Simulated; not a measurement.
The first iterations of a band of CH6OSi + FH + H2O (14 atoms, charge 0, multiplicity 1).

Computed with RKS PBE0-D4/6-31G* in the program.

| Quantity | Value |
| --- | --- |
| movable images | 5 |
| climbing image | yes |
| spring | 5.0 eV/Å² |
| optimiser | quadratic models (default) |
| start path | through a guess of the saddle point |
| force threshold | 0.03 eV/Å |
| iteration limit | 60 |
| end points | relaxed |

First end point:

```xyz
14
Properties=species:S:1:pos:R:3
Si -0.347 0.459 0.133
H 0.918 -0.329 -0.027
O -0.984 0.710 -1.388
C -0.256 1.469 -2.323
H -0.068 1.770 0.774
H -1.395 -0.341 0.811
H 0.623 -1.011 2.497
F 0.564 -0.060 2.607
H 0.917 -2.406 1.003
O 0.580 -2.535 1.902
H -0.034 2.479 -1.948
H -0.857 1.567 -3.233
H 0.696 0.985 -2.590
H -0.355 -2.756 1.782
```

Last end point:

```xyz
14
Properties=species:S:1:pos:R:3
Si -1.225 1.230 0.794
H -0.511 -2.938 -0.652
O -0.968 0.647 -0.707
C 0.258 0.798 -1.414
H -0.679 2.605 0.935
H -2.674 1.122 1.059
H 1.060 -0.737 1.395
F -0.468 0.332 1.919
H -0.035 -2.419 -0.411
O 1.773 -1.104 0.852
H 0.648 1.820 -1.312
H 0.056 0.604 -2.470
H 1.001 0.087 -1.041
H 1.764 -2.048 1.054
```

| iteration | highest image above the first end (eV) | largest band force component (eV/Å) |
| --- | --- | --- |
| 1 | 2.618 | 8.720 |
| 2 | 1.376 | 3.952 |
| 3 | 1.352 | 2.874 |
| 4 | 1.553 | 1.851 |
| 5 | 1.204 | 3.192 |
| 6 | 0.500 | 2.523 |
| 7 | 0.102 | 1.022 |
| 8 | 0.072 | 0.639 |
| 9 | 0.056 | 0.274 |

Question: Does the band converge within its limit, and where does its top end?

Answer: The run converged. It ended after 29 iterations with the highest image 0.864 eV above the first end. Neighbouring images differ by up to 1.7 eV, so the band resolves the path poorly. A vibrational analysis at the climbing image gives one clearly imaginary mode, 796i cm⁻¹: a first-order saddle point. The orbitals stay closed-shell, which can raise the energy where a bond breaks towards radicals; this wasn't checked here.

Time of the run: 5.1 min on 2 threads of Arm Neoverse V2, on a shared host, peak memory 0.21 GiB.
